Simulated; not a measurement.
**Molecular dynamics of H₂₁O₁₀F**

Input:

```yaml
accuracy: low
crystal:
  lattice:
    - [7.162199, 0.0, 0.0]
    - [0.0, 7.162199, 0.0]
    - [0.0, 0.0, 7.162199]
  atoms:
    - { symbol: O, position: [0.32577353, 0.04153087, 0.37564353] }
    - { symbol: H, position: [0.37526308, 0.11667051, 0.27268211] }
    - { symbol: H, position: [0.41308933, -0.06513258, 0.38190892] }
    - { symbol: O, position: [0.92463359, 0.25608006, 0.9660119] }
    - { symbol: H, position: [0.86858113, 0.17531035, 0.86958675] }
    - { symbol: H, position: [1.05361011, 0.20617493, 0.96749524] }
    - { symbol: O, position: [0.28616737, 0.70041684, 0.04911592] }
    - { symbol: H, position: [0.3815954, 0.71123751, 0.14951587] }
    - { symbol: H, position: [0.353226, 0.62772613, -0.04628965] }
    - { symbol: O, position: [0.74826731, 0.61006949, 0.98559364] }
    - { symbol: H, position: [0.78076679, 0.72120725, 0.91447354] }
    - { symbol: H, position: [0.84435563, 0.51667006, 0.95620262] }
    - { symbol: O, position: [0.26544722, 0.07576189, 0.9155935] }
    - { symbol: H, position: [0.30786232, 0.07861522, 0.78608329] }
    - { symbol: H, position: [0.27662333, -0.0564241, 0.95531997] }
    - { symbol: O, position: [0.61248363, 0.29620607, 0.21313229] }
    - { symbol: H, position: [0.60746252, 0.42228319, 0.16083038] }
    - { symbol: H, position: [0.72742703, 0.24658191, 0.15561257] }
    - { symbol: O, position: [0.49720521, 0.41076961, 0.5671558] }
    - { symbol: H, position: [0.5477166, 0.33372444, 0.46271738] }
    - { symbol: H, position: [0.57952574, 0.38145881, 0.67220604] }
    - { symbol: O, position: [-0.01000211, 0.87445376, 0.45424176] }
    - { symbol: H, position: [0.10217291, 0.94601692, 0.41402884] }
    - { symbol: H, position: [0.03245228, 0.74325337, 0.47042369] }
    - { symbol: O, position: [0.09659766, 0.50733071, 0.45996488] }
    - { symbol: H, position: [0.10215527, 0.48131319, 0.32673024] }
    - { symbol: H, position: [0.21296414, 0.45643619, 0.51078883] }
    - { symbol: O, position: [0.53990881, 0.7213544, 0.3487185] }
    - { symbol: H, position: [0.66818218, 0.73160931, 0.30456919] }
    - { symbol: H, position: [0.53850964, 0.62142101, 0.44469979] }
    - { symbol: F, position: [0.80054067, -0.00596804, 0.70960535] }
    - { symbol: H, position: [0.8858195, -0.05199467, 0.60452093] }
basis:
  ecutwfc: 420.0
kpoints:
  mp_grid: { grid: [1, 1, 1] }
hamiltonian:
  xc: pbe
  dispersion: d3bj
scf:
  occupations: { method: fermi_dirac, width: 0.05 }
  lower_state_search: "off"
md:
  timestep: 0.5
  n_steps: 110
  ensemble: nvt_langevin
  temperature: 1000.0
  initial_velocities: maxwell_boltzmann
  seed: 972382
  friction: 0.02
  masses: [{ species: H, mass: 2.014 }]
```

Run as:

```bash
$ dft run input.yaml --threads 1 --pin off --max-ram 3072MiB --backend cpu --events-out ev --progress --plain --runs-dir out
```

It starts from a partly relaxed structure (largest force component 0.63 eV/Å).

Output, in part (step lines):

```
md step     0: t =     0.00 fs  T =   968.7 K  F+E_penalty+E_count = -6821.85136815 eV  E_kin = 4.007060 eV  (8 SCF iters)
md step     1: t =     0.50 fs  T =   950.5 K  F+E_penalty+E_count = -6821.81266356 eV  E_kin = 3.931420 eV  (8 SCF iters)
md step     2: t =     1.00 fs  T =   953.2 K  F+E_penalty+E_count = -6821.65912991 eV  E_kin = 3.942588 eV  (7 SCF iters)
md step     3: t =     1.50 fs  T =   895.7 K  F+E_penalty+E_count = -6821.40663218 eV  E_kin = 3.704953 eV  (7 SCF iters)
md step     4: t =     2.00 fs  T =   823.8 K  F+E_penalty+E_count = -6821.09732253 eV  E_kin = 3.407620 eV  (8 SCF iters)
md step     5: t =     2.50 fs  T =   748.9 K  F+E_penalty+E_count = -6820.80949974 eV  E_kin = 3.097754 eV  (6 SCF iters)
md step     6: t =     3.00 fs  T =   686.3 K  F+E_penalty+E_count = -6820.62218969 eV  E_kin = 2.838637 eV  (6 SCF iters)
md step     7: t =     3.50 fs  T =   711.8 K  F+E_penalty+E_count = -6820.55382098 eV  E_kin = 2.944436 eV  (6 SCF iters)
[... lines left out ...]
md step   110: t =    55.00 fs  T =   882.9 K  F+E_penalty+E_count = -6818.65995350 eV  E_kin = 3.651904 eV  (8 SCF iters)
```

The steps, from the saved trajectory:

| time (fs) | T (K) | potential energy less start (eV) |
| --- | --- | --- |
| 0.0 | 969 | 0.000 |
| 1.5 | 896 | 0.445 |
| 3.0 | 686 | 1.229 |
| 4.5 | 763 | 1.178 |
| 6.0 | 785 | 1.034 |
| 7.5 | 768 | 1.319 |
| 9.0 | 629 | 1.813 |
| 10.5 | 589 | 1.979 |
| 12.0 | 669 | 1.665 |
| 13.5 | 707 | 1.547 |
| 15.0 | 660 | 1.860 |
| 16.5 | 566 | 2.064 |
| 18.0 | 672 | 1.836 |
| 19.5 | 720 | 1.849 |
| 21.0 | 634 | 2.232 |
| 22.5 | 659 | 2.446 |
| 24.0 | 649 | 2.359 |
| 25.5 | 708 | 2.284 |
| 27.0 | 765 | 2.412 |
| 28.5 | 700 | 2.676 |
| 30.0 | 758 | 2.558 |
| 31.5 | 865 | 2.086 |
| 33.0 | 863 | 1.852 |
| 34.5 | 869 | 2.027 |
| 36.0 | 843 | 2.389 |
| 37.5 | 899 | 2.393 |
| 39.0 | 1032 | 2.102 |
| 40.5 | 1118 | 2.146 |
| 42.0 | 1087 | 2.619 |
| 43.5 | 914 | 2.891 |
| 45.0 | 962 | 2.704 |
| 46.5 | 959 | 2.513 |
| 48.0 | 981 | 2.726 |
| 49.5 | 926 | 3.191 |
| 51.0 | 971 | 3.061 |
| 52.5 | 1090 | 2.800 |
| 54.0 | 1027 | 3.022 |

The run went to its last step. A run of 0.055 ps of so small a system gives no equilibrium averages. Limits of this set-up: coarse k mesh, low accuracy level.

Mean squared displacements from the first frame to the last, about the centre of mass: O 0.18 Å², H 0.37 Å², F 0.56 Å².

Last frame:

```xyz
32
Lattice="7.1622 0.0000 0.0000 0.0000 7.1622 0.0000 0.0000 0.0000 7.1622" Properties=species:S:1:pos:R:3
O 2.199 0.048 3.003
H 2.631 0.700 2.334
H 2.887 -0.705 3.005
O 6.631 2.054 7.040
H 5.941 1.560 6.520
H 7.494 1.671 7.008
O 1.931 5.223 0.282
H 2.709 4.937 0.682
H 2.029 4.851 -0.608
O 5.238 4.383 6.783
H 5.395 5.189 6.242
H 5.953 3.833 6.518
O 1.560 0.391 6.346
H 1.603 0.757 5.293
H 1.851 -0.524 6.581
O 3.983 1.960 1.174
H 3.971 2.660 0.584
H 3.906 1.082 0.635
O 4.074 2.978 3.652
H 3.973 2.466 2.858
H 4.163 2.522 4.521
O -0.281 6.554 2.900
H 0.601 6.980 2.828
H 0.108 5.637 2.626
O 0.792 3.699 3.718
H 0.125 3.142 3.230
H 1.414 2.998 3.919
O 3.693 5.153 2.665
H 4.491 5.526 3.034
H 3.535 4.391 3.249
F 5.984 -0.761 5.035
H 6.435 -0.658 4.209
```

The run took 11 min on 1 thread of Intel(R) Xeon(R) Processor @ 2.50GHz (Skylake/Cascade Lake) (shared host), peak memory 0.43 GiB.
